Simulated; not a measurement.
Molecule: sum formula NH₄Cl, charge 0, multiplicity 1. 
Coordinates optimised at B3LYP-D3(BJ)/def2-TZVP:
SMILES: Cl.N
```xyz
6

N     -0.0162    -0.0076    -1.8900
H      0.9291     0.0057    -2.2561
H     -0.5062     0.8049    -2.2471
H     -0.4807    -0.8378    -2.2407
Cl     0.0101     0.0048     1.1842
H     -0.0014    -0.0006    -0.1579
```

Basis-set convergence of Hartree-Fock and CCSD correlation energies (hartree) with the program. Correlated levels leave the core frozen unless marked. Spin-orbit coupling is left out. No relativistic terms.

```tsv
basis	functions	E(HF)	E(corr, CCSD)
def2-SVPD	79	-516.11434	-0.39389
def2-TZVPPD	156	___	___
```

Problem. Some entries are withheld; supply them.

Solution. 
- def2-TZVPPD, E(HF): -516.32815
- def2-TZVPPD, E(corr, CCSD): -0.47916
